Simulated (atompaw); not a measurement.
**Logarithmic derivatives: holmium (Ho), PAW (atompaw)**

atompaw 4.2.0.5 input, output lines left out:

```
Ho 67
LDA-PW scalarrelativistic loggrid 2001 logderivrange -6 5 276
6 6 5 4 0 0
6 0 1.5
6 1 0.5
5 2 0
4 3 11
0 0 0
c
c
c
c
v
v
c
c
c
v
v
c
c
v
v
3
3.00 2.75 2.35 2.95
n
n
y
2.2
n
y
0.8
n
custom polynom2 7 10 vanderbiltortho besselshape
4 0 vpsmatchnc
1.95
3.00
1.90
3.00
2.95
3.00
1.00
1.00
```

The phase is arctan(r·u′/u) with u = r·R(r), unwrapped; energies in Ry, scanned from -6 to 5 Ry. A pole is an energy at which the radial function vanishes at the test radius. The pseudo phase is shifted by a multiple of π to meet the all-electron one at the reference energy, and phase errors are pseudo minus all-electron; the curves can meet again beyond the range given. Levels narrower than the energy grid can be missing from the lists of poles.

Q: For each channel, where are the poles, and over which energies does the pseudopotential scatter like the atom?

A:

| channel | radius (bohr) | reference energy (Ry) | poles, all-electron | poles, pseudo | unbroken range about the reference energy with phases within 0.05 rad | phase error 1 Ry above the reference energy (rad) |
| --- | --- | --- | --- | --- | --- | --- |
| s | 3.01 | -0.32 | -3.74, 1.93 | -3.74, 0.94, 3.26 | below 0.2 | -0.103 |
| p | 3.01 | -0.11 | -1.86, 3.21 | -1.87, 1.39 | below 0.4 | -0.474 |
| d | 3.01 | -0.13 | 0.57 | 0.57 | the whole range | -0.000 |
| f | 3.01 | -0.30 | -0.30, 3.27 | -0.30, 3.27 | the whole range | +0.000 |

A Bessel basis up to 400 Ry misses an occupied level by 0.38 Ry, so cutoffs and ghosts were not judged.

Phases in the p channel:

```csv
E (Ry),all-electron,pseudo
-6.00,1.427,1.422
-5.76,1.423,1.419
-5.52,1.419,1.415
-5.28,1.415,1.411
-5.04,1.411,1.406
-4.80,1.406,1.401
-4.56,1.401,1.395
-4.32,1.395,1.389
-4.08,1.388,1.381
-3.84,1.380,1.373
-3.60,1.370,1.364
-3.36,1.359,1.352
-3.12,1.345,1.337
-2.88,1.325,1.317
-2.64,1.295,1.286
-2.40,1.234,1.223
-2.16,0.963,0.943
-1.92,-1.476,-1.476
-1.68,-1.699,-1.704
-1.44,-1.764,-1.770
-1.20,-1.807,-1.812
-0.96,-1.846,-1.851
-0.72,-1.889,-1.893
-0.48,-1.943,-1.946
-0.24,-2.017,-2.018
0.00,-2.127,-2.128
0.24,-2.311,-2.328
0.48,-2.648,-2.769
0.72,-3.223,-3.629
0.96,-3.808,-4.272
1.20,-4.156,-4.569
1.44,-4.345,-4.746
1.68,-4.457,-4.896
1.92,-4.531,-5.069
2.16,-4.583,-5.336
2.40,-4.623,-5.837
2.64,-4.655,-6.562
2.88,-4.681,-7.066
3.12,-4.704,-7.321
3.36,-4.725,-7.460
3.60,-4.745,-7.548
3.84,-4.763,-7.607
4.08,-4.782,-7.651
4.32,-4.802,-7.684
4.56,-4.824,-7.711
4.80,-4.848,-7.733
```

The atompaw run behind this needed 56 s on one thread (processor not recorded).
